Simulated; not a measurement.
A set of 12 reactions (ligand exchange), with CCSD(T)/CBS values in kJ/mol:

```
                                                                    reaction      ΔE
                     `BN([SiH3])CC=C` + `C1NCS1` → `[SiH3]N1CSC1` + `BNCC=C`    -9.0
`C[Se]B[SiH3]` + `C[O][Ga]([OH])[Br]` → `C[O][Ga]([Br])[O][SiH3]` + `B[Se]C`  -104.6
             `C=C[SiH2][S][AlH2]` + `C=CCO` → `C=CC[O][AlH2]` + `C=C[SiH2]S`    -8.6
        `C=[C]([AlH2])[SiH2]O` + `[AsH3]` → `O[SiH2][AsH2]` + `C=[CH][AlH2]`   -13.4
                               `FCOB[SiH2]S` + `OCO` → `OCO[SiH2]S` + `BOCF`  -121.2
          `CS[SiH2][SiH2]N` + `[OH][SnH3]` → `N[SiH2][O][SnH3]` + `CS[SiH3]`  -132.7
                                 `[CH3][SnH3]` + `OCO` → `OC[O][SnH3]` + CH₄   -30.1
          `NB(F)[SiH3]` + `[SiH3][AlH][SH]` → `[SiH3][AlH][S][SiH3]` + `NBF`   -85.2
                    `C[CH](C)[SbH2]` + `O[SiH3]` → `[SiH3][O][SbH2]` + `CCC`   -32.1
           `[NH2][In]([OH])[C](=O)O` + NH₃ → `[NH2][In]([NH2])[OH]` + `O=CO`   -19.0
                         `C[SiH2][O][ZnH]` + `BS` → `B[S][ZnH]` + `C[SiH2]O`   -16.9
                  `[BH2][SnH]([OH])[OH]` + `CCO` → `BOCC` + `[OH][SnH2][OH]`  -161.9
```

Isolated molecules relaxed with PBE0-D4/def2-TZVP; ΔE leaves out vibrations. CCSD(T)/CBS adds triple-zeta CCSD(T) − MP2 to the extrapolated MP2 energy (def2 sets, frozen cores). This one scheme is used for every species. DFT in def2-TZVPP. B3LYP here is the variant with VWN-RPA as its local correlation; programs differ in this. Elements past krypton have def2 core potentials. For As, Br, Ga, In, Sb, Se, Sn outer-core shells are correlated without core-valence functions, which leaves a few kJ/mol of doubt a bond. Scalar relativity is left out up to krypton. Each species was taken in one conformer, which may not be the lowest.

**Question.** Give the mean, mean absolute and largest difference (level minus CCSD(T)/CBS, kJ/mol) for: r2SCAN-D4, PBE0-D4, B3LYP-D4, ωB97M-V, B2PLYP, PBE, PBE0, HF/def2-TZVPP, MP2/def2-TZVPP, CCSD/def2-TZVPP, CCSD(T)/def2-TZVPP, HF/CBS(def2), MP2/CBS(def2), CCSD/CBS(def2). (Best estimate.)

**Answer.** The program gave:
```tsv
level	mean	mean absolute	largest
r2SCAN-D4	0.3	4.4	-8.4
PBE0-D4	4.8	7.6	19.8
B3LYP-D4	-1.3	5.1	-10.3
ωB97M-V	-1.3	3.2	-8.0
B2PLYP	-3.0	5.3	-10.4
PBE	6.8	11.4	25.6
PBE0	4.2	8.5	16.9
HF/def2-TZVPP	-11.4	12.4	-31.8
MP2/def2-TZVPP	-1.6	4.6	8.9
CCSD/def2-TZVPP	-0.5	3.4	-6.8
CCSD(T)/def2-TZVPP	0.8	2.6	-4.3
HF/CBS(def2)	-12.5	14.1	-34.3
MP2/CBS(def2)	-2.4	3.8	-11.6
CCSD/CBS(def2)	-1.3	2.1	-4.4
```

The largest T1 diagnostic in the set is 0.017, for `[NH2][In]([OH])[C](=O)O` (customary mark 0.02).

CCSD(T)/CBS is a level of theory with its own doubt, and the functionals carry their triple-zeta basis error, so these figures describe this set and don't rank the functionals.

Wall-clock times of runs on species here (4 to 16 atoms): PBE0-D4/def2-TZVPP single point (47 runs), 0.25 to 11 s each on 2 to 4 threads, plus one NVIDIA H100 GPU for 3 of the runs; r2SCAN-D4/def2-TZVPP single point (47 runs), 0.6 to 16 s each on 2 to 4 threads, plus one NVIDIA H100 GPU for 3 of the runs; PBE0-D4/def2-TZVP relaxation (47 runs), 0.85 s to 2.8 min each on 2 to 4 threads, plus one NVIDIA H100 GPU for 6 of the runs; PBE0-D4/def2-TZVP vibrational analysis (36 runs), 1.7 s to 9.2 min each on 2 to 4 threads, plus one NVIDIA H100 GPU for 3 of the runs. They ran on various AMD EPYC, Arm Neoverse and Intel Xeon processors (where recorded). Some hosts and some GPUs were shared, and the program was a development build.
